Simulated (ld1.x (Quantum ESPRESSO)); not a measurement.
**Building the ultrasoft potential for O (Z = 8) (PBE, non-relativistic).**

Input for ld1.x (Quantum ESPRESSO) 7.5:

```
&input
   title='O', zed=8., rel=0, dft='PBE', iswitch=3,
   config='[He] 2s1 2p5',
   nld=2, rlderiv=2.35, eminld=-4.0, emaxld=5.0, deld=0.02
 /
 &inputp
   pseudotype=3, tm=.true., lloc=-2, rcloc=1.60,
   nlcc=.false.,
   which_augfun='PSQ', rmatch_augfun=0.55,
   file_pseudopw='O.UPF', file_wfcaegen='ae.wfc', file_wfcncgen='nc.wfc', file_beta='beta', file_chi='chi', file_wfcusgen='us.wfc'
 /
4
2S  1  0   1.00   0.00  0.60  0.70  0.0
2S  1  0   0.00  -1.20  0.60  0.70  0.0
2P  2  1   5.00   0.00  1.95  2.15  0.0
2P  2  1   0.00   0.90  1.95  2.15  0.0
 &test
   configts(1)='2s1 2p5'
 /
```

Command:

```bash
ld1.x < O.in > O.out
```

Output (shortened: banner, matrices, multipoles, cross overlaps and the repeated all-electron block are left out):

```
Program LD1 v.7.5
     --------------------------- All-electron run ----------------------------

     O

     atomic number is  8.00
     dft =PBE   lsd =0 sic =0 latt =0  beta=0.20 tr2=1.0E-14
     Exchange-correlation= PBE
                           (   1   4   3   4   0   0   0)
     mesh =1095 r(mesh) =  99.04343 a.u. xmin = -7.00 dx = 0.01250
     1 Ry =  13.60569312 eV

     n l     nl                  e(Ry)          e(Ha)          e(eV)
     1 0     1S 1( 2.00)       -37.8492       -18.9246      -514.9646
     2 0     2S 1( 1.00)        -1.7911        -0.8955       -24.3690
     2 1     2P 1( 5.00)        -0.6949        -0.3475        -9.4546

     final scf error:  5.2E-15 reached in  31 iterations

     Etot =    -148.796181 Ry,     -74.398090 Ha,   -2024.475170 eV

     Ekin =     148.377205 Ry,      74.188602 Ha,    2018.774717 eV
     Encl =    -353.269989 Ry,    -176.634995 Ha,   -4806.483066 eV
     Eh   =      72.491785 Ry,      36.245893 Ha,     986.300983 eV
     Exc  =     -16.395181 Ry,      -8.197591 Ha,    -223.067804 eV

     normalization and overlap integrals

     s(1S/1S) =  1.000000  <r> =   0.1996  <r2> =    0.0539  r(max) =   0.1298
     s(2S/2S) =  1.000000  <r> =   1.1389  <r2> =    1.5776  r(max) =   0.8677
     s(2P/2P) =  1.000000  <r> =   1.2579  <r2> =    2.1042  r(max) =   0.8151

     ------------------------ End of All-electron run ------------------------

     --------------------- Generating US pseudopotential ---------------------

      Generating local potential from pseudized AE potential:
      Matching radius rcloc =   1.6000
      Enforcing V''(0)=0 (lloc=-2)

      Local pseudo, rcloc= 1.601 Estimated cut-off energy=    12.26 Ry
      Wfc-us  2S rcutus= 0.702  Estimated cut-off energy=    85.67 Ry
      Wfc-us  2S rcutus= 0.702  Estimated cut-off energy=    86.46 Ry
      Wfc-us  2P rcutus= 2.161  Estimated cut-off energy=    17.42 Ry
      Wfc-us  2P rcutus= 2.161  Estimated cut-off energy=    34.84 Ry

     Q pseudized with Bessel functions
     Expected ecutrho=    1222.6336 due to l1=  1   l2=  1

     ------------------- End of pseudopotential generation -------------------

     Computing logarithmic derivative in   2.34393
     Computing logarithmic derivative in   2.34393
     Computing the partial wave expansion
     R is outside the sphere for l=    0 j= 0.00
     R is outside the sphere for l=    0 j= 0.00
     R is outside the sphere for l=    1 j= 0.00
     R is outside the sphere for l=    1 j= 0.00

     ---------------------- Testing the pseudopotential ----------------------

     O

     atomic number is  8.00   valence charge is  6.00
     dft =PBE   lsd =0 sic =0 latt =0  beta=0.20 tr2=1.0E-14
     mesh =1095 r(mesh) =  99.04343 xmin = -7.00 dx = 0.01250

     n l     nl             e AE (Ry)        e PS (Ry)    De AE-PS (Ry)
     1 0     2S   1( 1.00)       -1.79109       -1.79109        0.00000
     2 1     2P   1( 5.00)       -0.69490       -0.69490        0.00000

     eps = 4.5E-16  iter =  1

     Etot =    -148.796181 Ry,     -74.398090 Ha,   -2024.475170 eV
     Etotps =   -30.489925 Ry,     -15.244963 Ha,    -414.836564 eV

     Ekin =       7.470407 Ry,       3.735203 Ha,     101.640059 eV
     Encl =     -59.362563 Ry,     -29.681282 Ha,    -807.668815 eV
     Ehrt =      27.126155 Ry,      13.563078 Ha,     369.070143 eV
     Ecxc =      -6.432308 Ry,      -3.216154 Ha,     -87.516009 eV
     Epseu=       0.708384 Ry,       0.354192 Ha,       9.638059 eV

     ---------------------- End of pseudopotential test ----------------------
```

The ghost test of this file was not conclusive. Its overlap operator is not positive definite in a basis up to 400 Ry (lowest eigenvalue s -1.35), so the file is unfit for use: the generalised eigenproblem breaks down once the basis is large enough, and its test numbers describe a broken file.

Generation and configuration tests took about 0.67 s on one core of a shared server CPU.
